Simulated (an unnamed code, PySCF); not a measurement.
C$_{3}$H$_{9}$Al, charge -1, doublet, geometry from GFN2-xTB (such geometries of metal compounds can be far from the true shape) (a state made from the parent by changing its charge; the spin is typed, not shown lowest) (a gas-phase anion, which may not be bound at this level), with bond 12-10 at 1.4 times its length. Base run: CASSCF(5,6)/6-31G (PySCF).

Input for PySCF:
```python
from pyscf import gto, scf, mcscf
import numpy

mol = gto.M(
    atom='''
Al   -0.31700592    0.25967624    0.46506797
C    -1.20754050   -1.44616938   -0.33940898
H    -0.65237729   -1.91465223   -1.16576096
H    -2.21352957   -1.24446255   -0.73747428
H    -1.34431372   -2.23972960    0.41073161
C    -0.02640145    1.50537305   -1.18233384
H     0.53541572    1.05351774   -2.01343445
H     0.52168831    2.42321346   -0.92094861
H    -0.97619497    1.84750665   -1.62050333
C     1.60667949   -0.36453262    0.97491300
H     2.23246703    0.46434251    1.33893447
H     2.40610350   -1.01187784   -0.17161384
H     1.60379960   -1.10663135    1.78758563
''',
    basis='6-31g',
    charge=-1,
    spin=1,
    verbose=4,
)

mf = scf.ROHF(mol)
mf.kernel()
mc = mcscf.CASSCF(mf, 6, 5)
mc.fix_spin_(ss=0.75)
mc.kernel()
occ = numpy.linalg.eigvalsh(mc.fcisolver.make_rdm1(mc.ci, mc.ncas, mc.nelecas))[::-1]
ss = mc.fcisolver.spin_square(mc.ci, mc.ncas, mc.nelecas)[0]
print('natural occupations', occ.round(4), ' <S^2>', round(ss, 4))
```

Programs used: unnamed code, PySCF; a row that names a program was run with it.

Variants of this job, named by their change:

```json
[
 {"change": "base", "ΔE vs base (mEh)": "0.000", "natural occupations": "1.98 1.98 1.00 0.02 0.02 0.00", "<S^2> of the state": "0.75"},
 {"change": "correction = SC-NEVPT2", "ΔE vs base (mEh)": "-306.5", "natural occupations": "1.98 1.98 1.00 0.02 0.02 0.00", "<S^2> of the state": "0.75"},
 {"change": "active space = 7 electrons, 6 orbitals", "ΔE vs base (mEh)": "[?]", "natural occupations": "[?]", "<S^2> of the state": "0.75"},
 {"change": "active space = 3 electrons, 3 orbitals", "ΔE vs base (mEh)": "21.111", "natural occupations": "1.99 1.00 0.01", "<S^2> of the state": "0.75"},
 {"change": "code = unnamed", "ΔE vs base (mEh)": "-26.989", "natural occupations": "-", "<S^2> of the state": "-"},
 {"change": "orbitals = fixed (CASCI); correction = SC-NEVPT2", "ΔE vs base (mEh)": "-303.9", "natural occupations": "2.00 2.00 1.00 0.00 0.00 0.00", "<S^2> of the state": "0.75"},
 {"change": "orbitals = fixed (CASCI)", "ΔE vs base (mEh)": "[?]", "natural occupations": "2.00 2.00 1.00 0.00 0.00 0.00", "<S^2> of the state": "0.75"},
 {"change": "code = unnamed; correction = SC-NEVPT2, all electrons", "ΔE vs base (mEh)": "-313.4", "natural occupations": "-", "<S^2> of the state": "-"},
 {"change": "conv_tol = 1e-5", "ΔE vs base (mEh)": "0.001", "natural occupations": "1.98 1.98 1.00 0.02 0.02 0.00", "<S^2> of the state": "0.75"},
 {"change": "active space = 7 electrons, 5 orbitals", "ΔE vs base (mEh)": "[?]", "natural occupations": "[?]", "<S^2> of the state": "0.75"},
 {"change": "fix_spin_ = off", "ΔE vs base (mEh)": "0.000", "natural occupations": "1.98 1.98 1.00 0.02 0.02 0.00", "<S^2> of the state": "0.75"}
]
```

Some entries are withheld; supply them.


- active space = 7 electrons, 6 orbitals, ΔE vs base (mEh): -16.185
- active space = 7 electrons, 6 orbitals, natural occupations: 2.00 1.98 1.93 1.00 0.07 0.02
- orbitals = fixed (CASCI), ΔE vs base (mEh): 25.055
- active space = 7 electrons, 5 orbitals, ΔE vs base (mEh): -4.126
- active space = 7 electrons, 5 orbitals, natural occupations: 2.00 2.00 1.93 1.00 0.07

Active orbitals are taken around the Fermi level unless the row says otherwise; CASSCF can end in different local minima, and two programs can end on different orbitals. State-averaged rows give the lowest state.

Open shells are given as the SCF converged; they aren't shown to be the lowest states, and a large step between rows can be another state.

A gas-phase anion may not be bound at this level; its values then depend on the basis.
